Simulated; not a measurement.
Results of a calculation; reference values are marked as such.
Task: The mean radii <r> (bohr) of the occupied orbitals of an atom or ion are listed with their occupations. Level of theory: Dirac Kohn-Sham, BLYP, spin-unpolarised, spherical densities, finite nucleus; Fermi nuclear charge, rms radius of each element as measured or else 0.836 A^(1/3) + 0.57 fm (a radial shooting solver on a logarithmic mesh with Libxc functionals).

orbital  occ.      <r>
1s1/2       2  0.01052
2s1/2       2  0.04319
2p1/2       2  0.03386
2p3/2       4  0.04654
3s1/2       2   0.1139
3p1/2       2   0.1056
3p3/2       4   0.1282
3d3/2       4   0.1095
3d5/2       6   0.1158
4s1/2       2   0.2447
4p1/2       2   0.2404
4p3/2       4   0.2822
4d3/2       4   0.2741
4d5/2       6   0.2855
4f5/2       6   0.2655
4f7/2       8   0.2708
5s1/2       2   0.4881
5p1/2       2   0.4979
5p3/2       4   0.5823
5d3/2       4   0.6223
5d5/2       6   0.6488
6s1/2       2    1.024
6p1/2       2    1.103
5f5/2       6   0.7892
5f7/2       8   0.8090
6p3/2       4    1.327
6d3/2       3    1.669

Name the element and its charge. Open shells, if any, fill j = l - 1/2 first.

Result: Z = 108, hassium, charge +5: Hs5+ in [Rn] 5f14 6d3. The 1s radius gives Z: for a bare nucleus <r> = (2 gamma + 1)/(2Z) with gamma = sqrt(1 - (Z/c)^2), 0.01033 bohr for Z = 108, and screening makes it slightly larger (0.01052 here). The occupations add up to 103, and the charge is Z minus that.

Run time: the run behind this needed 0.23 s of wall time on one thread (processor not recorded).
